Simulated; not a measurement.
Q: Rn V, configuration [Hg] 6p1.75 5f0.25 (fractional occupations, a model configuration). Method: Dirac Kohn-Sham, PBEsol, spin-unpolarised, spherical densities, finite nucleus; open shells fill j = l - 1/2 first; Fermi nuclear charge, rms radius 5.6915 fm; computed with a radial shooting solver on a logarithmic mesh with Libxc functionals.

Spin-orbit splittings of the eigenvalues, e(l+1/2) - e(l-1/2), with zeta = 2 splitting/(2l+1) and mean radii in bohr:

shell  occ.  splitting (eV)  zeta (eV)  <r> j=l-1/2  <r> j=l+1/2
2p        6            2749       1833      0.05103      0.06046
3p        6               ?          ?       0.1533       0.1704
3d       10           130.2      52.09       0.1475       0.1526
4p        6           156.4      104.3       0.3563       0.3916
4d       10           29.14      11.66       0.3924       0.4034
4f       14           7.046      2.013       0.4043       0.4101
5p        6           32.85      21.90       0.8106       0.8943
5d       10           4.492      1.797        1.049        1.082
5f     0.25          0.2471    0.07060        2.093        2.125
6p     1.75           5.278      3.519        1.956        2.147
6d        0          0.5978     0.2391        2.823        2.887

Estimate the 3p splitting.

A: 621.7 eV (zeta = 414.5 eV).

Time and hardware: the calculation behind this took 0.25 s (wall time) on one thread (processor not recorded).
